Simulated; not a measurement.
H3Cl3GaN, triplet, at the geometry of the source list (a higher spin typed on purpose: for a closed-shell molecule this is an excited state). Base run: B3LYP/STO-3G.

Here is a job for the program.
Input:
```yaml
crystal:
  periodic: [false, false, false]
  atoms:
    - {symbol: Ga, position_ang: [-0.05630000, 0.79050000, 0.85770000]}
    - {symbol: Cl, position_ang: [1.99400000, 1.23270000, 0.96550000]}
    - {symbol: Cl, position_ang: [-0.88350000, -0.45510000, 2.33240000]}
    - {symbol: Cl, position_ang: [-1.31960000, 2.16210000, -0.10850000]}
    - {symbol: N, position_ang: [0.05360000, -0.75350000, -0.81750000]}
    - {symbol: H, position_ang: [-0.63240000, -0.54040000, -1.53910000]}
    - {symbol: H, position_ang: [-0.13650000, -1.68460000, -0.45200000]}
    - {symbol: H, position_ang: [0.98070000, -0.75170000, -1.23850000]}
basis:
  gaussian:
    orbitals: STO-3G
hamiltonian:
  xc: b3lyp
magnetization: {spin_polarized: true, initial_magnetization: 2}
```

Variants of this job, named by their change:

```csv
change,ΔE vs base (kcal/mol)
base,0.000
forces = on,0.000
"point_charge = charge:-1.0 position_ang:3.3495, -3.5917, 2.5535",-3.72
nuclear_model = gaussian,3.65
accuracy = high,-0.004
lower_state_search = off,0.001
"point_charge = charge:1.0 position_ang:-4.4025, 3.3352, 0.3659",-13.38
lower_state_search = light,0.000
"point_charge = charge:0.5 position_ang:1.6063, -4.6272, -2.5784",7.96
fitting.mean_field = cc-pVTZ-JKFIT,-0.85
lower_state_search = full,0.000
```
